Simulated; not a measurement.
Results of a calculation; reference values are marked as such.
All-electron atom: Bh III in [Rn] 5f(5/2: 6, 7/2: 7) 6d(3/2: 4, 5/2: 0) 7s2 (not the ground configuration).

Level of theory: Dirac Kohn-Sham, PBE, spin-unpolarised, spherical densities, finite nucleus; Fermi nuclear charge, rms radius 5.97 fm (estimated from 0.836 A^(1/3) + 0.57 fm) (a radial shooting solver on a logarithmic mesh with Libxc functionals).

Energy parts (eV):
part                       energy
total                 -1137181.11
kinetic                1547312.47
electron-nucleus      -3076363.17
Hartree                 409272.90
exchange-correlation    -17403.31

Orbitals (lengths in bohr, moments of r in powers of bohr; <r^-3> diverges for s and p1/2; r(max) is where P^2 peaks):
orbital  occ.  eigenvalue (eV)    r(max)   <1/r>       <r^4>  <r^-3>
1s1/2       2        -169273.7  0.005945   166.1   8.338e-08       -
2s1/2       2        -33660.40   0.03779   43.79  0.00001033       -
2p1/2       2        -32720.09   0.02538   44.11   5.528e-06       -
2p3/2       4        -24329.85   0.03652   27.22  0.00001446   62090
3s1/2       2        -8914.704    0.1081   15.53   0.0003693       -
3p1/2       2        -8462.531   0.09875   15.52   0.0003015       -
3p3/2       4        -6455.465    0.1204   11.02   0.0006033   16500
3d3/2       4        -5746.419   0.09142   10.92   0.0003669    2980
3d5/2       6        -5384.145   0.09685   10.19   0.0004401    2063
4s1/2       2        -2492.646    0.2393   6.638    0.007019       -
4p1/2       2        -2275.343    0.2338   6.548    0.006840       -
4p3/2       4        -1714.242    0.2739   5.015     0.01249    4727
4d3/2       4        -1374.375    0.2600   4.846     0.01207   827.4
4d5/2       6        -1279.490    0.2707   4.585     0.01403   553.6
4f5/2       6        -832.3139    0.2230   4.363     0.01202   148.1
4f7/2       8        -804.9585    0.2275   4.265     0.01290   135.3
5s1/2       2        -631.1129    0.4804   3.049      0.1064       -
5p1/2       2        -536.8571    0.4866   2.943      0.1185       -
5p3/2       4        -382.3570    0.5638   2.349      0.2174    1294
5d3/2       4        -244.6365    0.5877   2.140      0.3043   200.7
5d5/2       6        -222.1565    0.6104   2.033      0.3587   131.4
5f5/2       6         -63.7639    0.6771   1.618       1.031   23.75
5f7/2       7         -59.5477    0.6907   1.575       1.149   21.22
6s1/2       2        -120.9029    0.9732   1.322       2.097       -
6p1/2       2         -89.2574     1.032   1.207       2.966       -
6p3/2       4         -60.1989     1.230  0.9537       6.442   227.3
6d3/2       4         -25.1431     1.524  0.7014       23.79   20.83
6d5/2       0         -22.8941     1.610  0.6575       30.23   12.87
7s1/2       2         -23.9640     2.259  0.5079       71.80       -

The highest occupied level is 7s1/2 at -23.964 eV. Summed over all electrons, <r^2> = 63.88 bohr^2, which gives a Langevin (diamagnetic) susceptibility term of -50.6 x 10^-6 cm^3/mol.

Run time: the run behind this took 0.19 s of wall time on one thread (processor not recorded).
